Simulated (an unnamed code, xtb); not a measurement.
Relative energy of two structures of B2ClGaH4Si

Structure a: a singlet given by its coordinates. Structure b: a singlet given by its coordinates. Both are isolated molecules in the gas phase, relaxed with PBE-D3(BJ)/def2-SVP.

a (Å):

```json
{"atom": "B", "x (Å)": "0.3908", "y (Å)": "-0.5479", "z (Å)": "0.3496"}
{"atom": "B", "x (Å)": "-1.9323", "y (Å)": "1.5838", "z (Å)": "-0.6909"}
{"atom": "Cl", "x (Å)": "1.5363", "y (Å)": "0.8441", "z (Å)": "0.0956"}
{"atom": "Ga", "x (Å)": "-0.0165", "y (Å)": "1.6922", "z (Å)": "-2.0130"}
{"atom": "Si", "x (Å)": "-1.4752", "y (Å)": "-0.1768", "z (Å)": "-0.0904"}
{"atom": "H", "x (Å)": "0.9429", "y (Å)": "-1.5767", "z (Å)": "0.6736"}
{"atom": "H", "x (Å)": "-2.3357", "y (Å)": "-1.3668", "z (Å)": "-0.4264"}
{"atom": "H", "x (Å)": "-1.1873", "y (Å)": "2.5215", "z (Å)": "-0.3552"}
{"atom": "H", "x (Å)": "-2.9376", "y (Å)": "1.8955", "z (Å)": "-1.3008"}
```

Close contacts (Å): B1–Cl3 1.82, B1–Si5 1.95, B2–Ga4 2.33, B2–Si5 1.92, Cl3–Ga4 2.75, B1–H6 1.21, B2–H8 1.24, B2–H9 1.22, Ga4–H8 2.19, Si5–H7 1.51.

b (Å):

```yaml
atoms:
  - { symbol: B, position_ang: [-1.0651, -0.1741, -0.2480] }
  - { symbol: B, position_ang: [0.1728, 0.8985, -0.3320] }
  - { symbol: Cl, position_ang: [3.8009, 0.5385, -2.1034] }
  - { symbol: Ga, position_ang: [1.9807, -0.1011, -1.1471] }
  - { symbol: Si, position_ang: [0.2330, -1.6344, -0.6653] }
  - { symbol: H, position_ang: [-2.2278, -0.2690, 0.0669] }
  - { symbol: H, position_ang: [0.6708, -2.1657, 0.6964] }
  - { symbol: H, position_ang: [0.5758, 1.5925, 0.5855] }
  - { symbol: H, position_ang: [0.4116, 1.2589, -1.5075] }
```

Close contacts (Å): B1–B2 1.64, B1–Si5 2.00, B2–Ga4 2.22, Cl3–Ga4 2.15, Ga4–Si5 2.37, B1–H6 1.21, B2–H8 1.22, B2–H9 1.25, Ga4–H9 2.11, Si5–H7 1.53.

Problem. Estimate which is lower in electronic energy at CCSD(T)/def2-SVP + ΔMP2/def2-TZVPP, and by roughly how much.

Solution. The CCSD(T)/def2-SVP + ΔMP2/def2-TZVPP calculation puts structure a lower, by 1.90 kcal/mol.

The same difference at several levels:

```csv
level,geometry,E(b) − E(a) (kcal/mol),departure from the last row (kcal/mol),"job, with rough time for the two"
PBE-D3(BJ)/def2-SVP,PBE-D3(BJ)/def2-SVP,+3.92,+2.03,"optimisation, 50 s"
HF/def2-SVP,PBE-D3(BJ)/def2-SVP,+1.13,−0.77,part of the CCSD(T) run
MP2/def2-SVP,PBE-D3(BJ)/def2-SVP,−0.72,−2.61,part of the CCSD(T) run
CCSD(T)/def2-SVP,PBE-D3(BJ)/def2-SVP,+2.53,+0.63,single point
CCSD(T)/def2-SVP + ΔMP2/def2-TZVPP,PBE-D3(BJ)/def2-SVP,+1.90,,"single point, 48 s"
```

MP2/def2-SVP puts the two in the other order. The largest departure from CCSD(T)/def2-SVP + ΔMP2/def2-TZVPP is that of MP2/def2-SVP, 2.61 kcal/mol. Levels run at GFN2-xTB geometries aren't shown. The last row adds to CCSD(T) the change of the MP2 difference between the two basis sets, here −0.63 kcal/mol.

With harmonic frequencies from PBE-D3(BJ)/def2-SVP (ideal gas, rigid rotor, one conformer each, 298.15 K, 1 atm): the zero-point term adds −0.89 kcal/mol; ΔH is +1.14 and ΔG +0.97 kcal/mol.

The correlated steps freeze 21 core orbitals; the filled d shell of Ga is correlated, in a basis made for valence electrons. Run with the unnamed code; the last row on 2 threads of Intel(R) Xeon(R) Platinum 8259CL CPU @ 2.50GHz (Skylake/Cascade Lake) on a shared host.
